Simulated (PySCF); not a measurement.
C3H5FO, SMILES C=C(F)OC. Atoms are numbered in the order given.

```xyz
10

C     -0.5408     1.8095     0.0000
C     -0.0378     0.5633     0.0000
F      1.2920     0.3368     0.0000
O     -0.7745    -0.5611     0.0000
C     -0.1046    -1.8195     0.0000
H     -1.6269     1.9550     0.0000
H      0.1401     2.6675     0.0000
H     -0.9034    -2.5830     0.0000
H      0.5285    -1.9510     0.9026
H      0.5285    -1.9510    -0.9026
```
Charge 0, spin multiplicity 1.

Geometry: PBE-D3(BJ)/def2-SVP. The geometry has at least one imaginary mode, so it is a saddle point at that level. Other conformers were not sampled.

Calculation: PBE-D3(BJ)/def2-SVP (PySCF 2.14.0).

Frequencies are harmonic and unscaled.

Computed normal modes with their intensities:
```tsv
mode	ν (cm⁻¹)	IR (km/mol)	moving atoms (share of kinetic energy)
1	67i	3.2	O 33 %, C 31 %, H 30 %
2	156	1.0	H 87 %, O 10 %
3	277	4.5	C 40 %, F 28 %, H 26 %
4	424	6.1	H 34 %, C 31 %, F 27 %, O 8 %
5	597	0.3	C 36 %, O 29 %, F 23 %, H 13 %
6	607	0.6	C 64 %, H 28 %
7	667	3.2	H 80 %, C 14 %
8	714	72.3	H 69 %, C 30 %
9	839	3.3	C 39 %, O 26 %, H 22 %, F 12 %
10	900	29.1	H 43 %, F 29 %, C 28 %
11	1107	120.4	O 46 %, C 39 %, H 14 %
12	1125	0.1	H 78 %, C 18 %
13	1156	18.2	H 66 %, C 25 %
14	1282	228.5	C 57 %, H 24 %, O 14 %
15	1334	42.4	H 79 %, C 17 %
16	1410	7.1	H 97 %
17	1426	42.1	H 90 %
18	1430	8.3	H 82 %, C 14 %
19	1719	389.7	C 92 %
20	2959	56.7	H 97 %
21	3042	25.4	H 90 %, C 10 %
22	3099	9.7	H 90 %, C 10 %
23	3136	6.6	H 95 %
24	3249	0.1	H 89 %, C 11 %
```
